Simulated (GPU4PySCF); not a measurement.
Zr(Cp)2(Me)2 (C₁₂H₁₆Zr), SMILES [CH3][Zr+2][CH3].c1[cH-]ccc1.c1cc[cH-]c1 (of its parts, which are bonded in the computed structure), neutral, multiplicity 1. Atoms are numbered in the order given.

```xyz
29

Zr     0.2343     0.0806     0.0926
C     -0.5792    -1.3594     2.0267
C     -1.5997    -1.3506     1.0540
C     -2.1211    -0.0354     0.9813
C     -1.4168     0.7621     1.9048
C     -0.4585    -0.0535     2.5417
H      0.0231    -2.2066     2.3054
H     -1.9369    -2.1988     0.4823
H     -2.9235     0.2926     0.3423
H     -1.5627     1.8149     2.0753
H      0.2607     0.2727     3.2742
C     -0.6040    -0.9181    -2.0630
C      0.8011    -0.9711    -2.1537
C      1.2831     0.3528    -2.2145
C      0.1779     1.2263    -2.1792
C     -0.9907     0.4446    -2.0760
H     -1.2685    -1.7637    -2.0072
H      1.4045    -1.8626    -2.1479
H      2.3189     0.6458    -2.2522
H      0.2219     2.3014    -2.1968
H     -2.0002     0.8175    -2.0343
C      0.9787     2.1663     0.5940
H      1.2534     2.2294     1.6503
H      0.2477     2.9575     0.4046
H      1.8675     2.4027     0.0022
C      2.0986    -1.1021     0.6230
H      1.9948    -2.1822     0.4860
H      2.3653    -0.9358     1.6705
H      2.9430    -0.7801     0.0076
```
Charge 0, spin multiplicity 1.

Geometry optimised at ωB97M-D3(BJ)/def2-TZVP. The multiplicity is an assumed one; no other spin state was optimised. The isomer is the one that the SMILES or the coordinates give; other isomers of the formula were not compared. The def2 effective core potentials stand for the cores of Zr; spin–orbit coupling is left out.

Level of theory: ωB97M-D3(BJ)/def2-TZVP (GPU4PySCF).

Frequencies are harmonic and unscaled.

```csv
mode,ν (cm⁻¹),IR (km/mol),Raman (Å⁴/amu),depolarisation,moving atoms (share of kinetic energy)
1,16,0.0,0.0,–,"C 77 %, H 23 %"
2,47,0.3,0.0,–,"C 76 %, H 22 %"
3,126,1.6,4.9,0.75,"C 68 %, H 32 %"
4,136,0.2,0.1,0.65,"C 62 %, Zr 27 %, H 11 %"
5,142,0.1,0.0,–,"C 52 %, Zr 32 %, H 16 %"
6,174,0.0,2.3,0.75,"H 77 %, C 23 %"
7,182,0.0,0.8,0.75,"H 78 %, C 20 %"
8,208,0.0,3.0,0.75,"H 50 %, C 50 %"
9,215,0.2,1.4,0.75,"C 55 %, H 45 %"
10,255,0.8,2.7,0.74,"C 78 %, H 22 %"
11,257,5.7,12.3,0.28,"C 83 %, H 15 %"
12,293,0.0,7.8,0.73,"C 78 %, H 22 %"
13,307,3.1,3.4,0.74,"C 73 %, H 18 %, Zr 9 %"
14,313,0.2,8.6,0.11,"C 66 %, Zr 20 %, H 14 %"
15,349,34.3,0.1,0.75,"Zr 56 %, C 30 %, H 14 %"
16,442,15.6,0.4,0.75,"H 58 %, C 36 %"
17,480,29.6,22.5,0.00,"C 67 %, H 22 %, Zr 12 %"
18,501,28.9,5.7,0.75,"H 47 %, C 39 %, Zr 14 %"
19,507,26.1,1.1,0.33,"H 78 %, C 20 %"
20,614,0.0,0.1,0.75,"H 71 %, C 29 %"
21,621,2.0,0.0,–,"C 50 %, H 48 %"
22,631,0.0,0.7,0.75,"C 71 %, H 29 %"
23,636,0.1,0.1,0.75,"C 84 %, H 16 %"
24,638,0.2,0.4,0.29,"C 80 %, H 20 %"
25,649,5.3,0.1,0.75,"H 51 %, C 47 %"
26,821,278.1,1.4,0.75,"H 86 %, C 14 %"
27,828,45.5,3.9,0.35,"H 88 %, C 12 %"
28,829,40.5,0.2,0.74,"H 78 %, C 22 %"
29,831,0.0,0.6,0.74,"H 77 %, C 23 %"
30,838,3.6,1.0,0.75,"H 76 %, C 24 %"
31,841,8.5,1.1,0.75,"H 79 %, C 21 %"
32,859,0.0,0.5,0.75,"C 85 %, H 15 %"
33,860,0.0,0.4,0.75,"C 86 %, H 14 %"
34,860,0.0,0.5,0.75,"C 85 %, H 15 %"
35,865,1.1,1.2,0.75,"C 83 %, H 17 %"
36,924,0.0,0.4,0.74,"H 83 %, C 17 %"
37,934,0.2,0.0,–,"H 83 %, C 17 %"
38,940,0.4,0.0,–,"H 81 %, C 19 %"
39,942,0.0,0.4,0.26,"H 80 %, C 20 %"
40,1039,5.0,0.6,0.75,"H 69 %, C 31 %"
41,1042,18.0,0.5,0.64,"H 69 %, C 31 %"
42,1043,2.0,0.6,0.73,"H 70 %, C 30 %"
43,1045,20.0,0.1,0.75,"H 70 %, C 30 %"
44,1080,0.0,0.7,0.75,"H 82 %, C 18 %"
45,1084,0.0,1.3,0.69,"H 83 %, C 17 %"
46,1086,0.8,5.5,0.68,"H 82 %, C 18 %"
47,1087,0.5,4.0,0.75,"H 83 %, C 17 %"
48,1169,0.4,0.5,0.66,"C 90 %, H 10 %"
49,1171,0.0,96.5,0.00,"C 89 %, H 11 %"
50,1172,25.6,15.2,0.75,"H 80 %, C 20 %"
51,1177,13.9,12.1,0.29,"H 80 %, C 20 %"
52,1291,0.0,0.0,–,"H 77 %, C 23 %"
53,1293,0.0,0.0,–,"H 77 %, C 23 %"
54,1412,0.0,1.6,0.74,"C 86 %, H 14 %"
55,1416,1.1,1.4,0.75,"C 88 %, H 12 %"
56,1417,0.4,9.4,0.75,"C 88 %, H 12 %"
57,1420,0.5,9.0,0.72,"C 88 %, H 12 %"
58,1438,0.0,7.3,0.75,H 93 %
59,1440,5.0,2.0,0.75,H 94 %
60,1443,6.5,0.4,0.75,H 94 %
61,1445,4.1,5.4,0.71,H 94 %
62,1489,0.4,4.2,0.75,"C 68 %, H 32 %"
63,1490,0.7,4.4,0.74,"C 68 %, H 32 %"
64,1492,0.3,5.3,0.75,"C 69 %, H 31 %"
65,1492,4.6,0.7,0.75,"C 69 %, H 31 %"
66,3021,18.4,10.2,0.55,H 97 %
67,3022,19.5,308.2,0.00,H 97 %
68,3092,13.9,21.9,0.75,"H 91 %, C 9 %"
69,3092,20.8,99.6,0.74,"H 91 %, C 9 %"
70,3096,2.0,19.8,0.73,"H 91 %, C 9 %"
71,3098,64.2,110.0,0.75,"H 91 %, C 9 %"
72,3250,0.0,11.5,0.74,"H 92 %, C 8 %"
73,3254,0.2,30.1,0.75,"H 92 %, C 8 %"
74,3255,0.0,90.4,0.68,"H 92 %, C 8 %"
75,3255,0.1,91.9,0.75,"H 92 %, C 8 %"
76,3265,1.4,6.7,0.75,"H 91 %, C 9 %"
77,3268,3.1,19.6,0.72,"H 91 %, C 9 %"
78,3273,0.1,36.5,0.64,"H 91 %, C 9 %"
79,3273,3.5,0.7,0.75,"H 91 %, C 9 %"
80,3282,0.4,24.5,0.75,"H 90 %, C 10 %"
81,3283,0.2,367.0,0.05,"H 90 %, C 10 %"
```
